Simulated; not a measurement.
Born–Oppenheimer molecular dynamics of ClH5SSn (8 atoms, charge 0, multiplicity 1). It starts at the highest image of a converged band. Of that band: The profile has 2 maxima (images 1, 4) with wells between them (image 3): this band takes more than one step, which may be the mechanism or a detour left from its start path. Neighbouring images differ by up to 1.6 eV, so the band resolves the path poorly. A vibrational analysis at the climbing image gives one clearly imaginary mode, 1183i cm⁻¹: a first-order saddle point.

The calculation used RKS r2SCANh-D4/def2-SVP.

| Quantity | Value |
| --- | --- |
| ensemble | NVE (velocity Verlet) |
| time step | 0.5 fs |
| steps asked | 153 |
| starting velocities drawn for | 100 K |
| seed | 10773 |

First frame:

```xyz
8
Properties=species:S:1:pos:R:3
Sn 0.070 0.246 -0.033
H 1.086 -0.444 1.482
H 1.353 -0.149 -1.086
Cl -0.910 1.991 -1.367
H -1.288 -0.713 0.323
S 0.416 2.036 2.012
H 1.556 2.494 1.453
H 0.963 0.573 2.011
```

Problem. What does the run give?

Solution. The run went to its last step.

* steps done: 153
* time covered: 76.5 fs
* mean temperature over the second half: 1534 K
* spread of the potential energy over the second half: 21.7 meV per atom
* mean potential energy of the second half above the start: -139.1 meV per atom

The conserved energy stayed within 0.044 meV per atom of its start (net change -0.033 meV per atom), so the integration is sound. The kinetic energy rose, since the run started high on the potential surface and went downhill. It ends in pieces (ClH3Sn + H2S), so much of that is their flight and rotation, not heat. A run of 0.076 ps of so small a system gives no equilibrium averages. The orbitals stay closed-shell, which can raise the energy where a bond breaks towards radicals; this wasn't checked here.

Problem. What happens to the structure?

Solution. Between its relaxed ends the band would form Sn1–S6, H2–H8 and break Sn1–H2, S6–H8. These pairs go: Sn1–S6 2.74 → 3.71 Å, H2–H8 1.15 → 5.10 Å, Sn1–H2 1.95 → 1.76 Å, S6–H8 1.56 → 1.34 Å. In the last frame they stand as before the step (other bonds may differ from the relaxed reactants and products). It ends as ClH3Sn + H2S. Pairs count as bonded within 1.25 times the sum of covalent radii (0.12 Å more for H–H). The details hang on the random start.

Problem. How do temperature and energy run in time?

Solution. 
```json
{"time (fs)": "0", "T (K)": "100", "potential energy less start (eV)": "0.000", "conserved less start (meV/atom)": "0.00"}
{"time (fs)": "6", "T (K)": "124", "potential energy less start (eV)": "-0.019", "conserved less start (meV/atom)": "0.01"}
{"time (fs)": "12", "T (K)": "248", "potential energy less start (eV)": "-0.115", "conserved less start (meV/atom)": "0.01"}
{"time (fs)": "18", "T (K)": "464", "potential energy less start (eV)": "-0.282", "conserved less start (meV/atom)": "0.00"}
{"time (fs)": "24", "T (K)": "671", "potential energy less start (eV)": "-0.443", "conserved less start (meV/atom)": "-0.01"}
{"time (fs)": "30", "T (K)": "723", "potential energy less start (eV)": "-0.483", "conserved less start (meV/atom)": "-0.01"}
{"time (fs)": "36", "T (K)": "839", "potential energy less start (eV)": "-0.573", "conserved less start (meV/atom)": "0.00"}
{"time (fs)": "42", "T (K)": "1123", "potential energy less start (eV)": "-0.794", "conserved less start (meV/atom)": "-0.01"}
{"time (fs)": "48", "T (K)": "1509", "potential energy less start (eV)": "-1.093", "conserved less start (meV/atom)": "-0.03"}
{"time (fs)": "54", "T (K)": "1756", "potential energy less start (eV)": "-1.285", "conserved less start (meV/atom)": "-0.03"}
{"time (fs)": "60", "T (K)": "1728", "potential energy less start (eV)": "-1.263", "conserved less start (meV/atom)": "-0.03"}
{"time (fs)": "66", "T (K)": "1573", "potential energy less start (eV)": "-1.143", "conserved less start (meV/atom)": "-0.02"}
{"time (fs)": "72", "T (K)": "1573", "potential energy less start (eV)": "-1.142", "conserved less start (meV/atom)": "-0.02"}
```

The run took 9.2 min on 2 threads of Arm Neoverse V2 (shared host), peak memory 0.21 GiB.
